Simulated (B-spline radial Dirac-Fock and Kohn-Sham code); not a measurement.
Core and valence levels of Pu⁷⁸⁺

System: the Pu⁷⁸⁺ ion in the configuration [Ne] 3s2 3p4; nuclear rms radius 5.8948 fm (A = 244).

Level of theory: relaxed Dirac-Fock hole states (ΔSCF) with Breit and QED corrections and a finite nucleus; a radial atomic solver. Correlation and solid-state effects are left out. Energies are counted from the vacuum level. Not every subshell is listed.

All terms are in eV, carry their sign (relaxation lowers the binding energy) and add up to the binding energy; ⟨r⟩ is the mean radius of the orbital in the initial state.

```
  subshell  −ε (Koopmans)  relaxation    Gaunt  retardation      QED  binding energy  ⟨r⟩ (bohr)
    K (1s)       129964.6      -38.57  -566.41        53.25  -277.46        129135.4       0.013
   L1 (2s)        30273.2       -7.76   -68.71         5.05   -47.74         30154.0       0.054
L2 (2p1/2)        29503.6      -10.82  -112.35         8.74    -4.67         29384.5       0.044
   M1 (3s)        12034.9       -0.89   -17.57         1.85   -12.86         12005.4       0.134
 M2,3 (3p)        10971.3       -0.93   -21.16         4.23    -2.20         10951.3       0.140
```

For the deepest level, K (1s), the Breit terms make up -0.397 % of the binding energy, QED -0.215 % and orbital relaxation -0.030 %.

Going to the tabulated ground configuration of the next ion removes an electron from M2,3 (3p), computed at 10951.3 eV. NIST lists 10570 ± 120 eV as the ionisation energy of this species (theoretical), -381.28 eV from the computed value. Where a p, d or f shell is open in either ion the computed value averages over both j values and all terms, while the table refers to the lowest levels; that difference holds spin-orbit splitting (largest in heavy or highly charged ions), term energies where several electrons share open shells, and correlation, and it can reach 10 % or more.
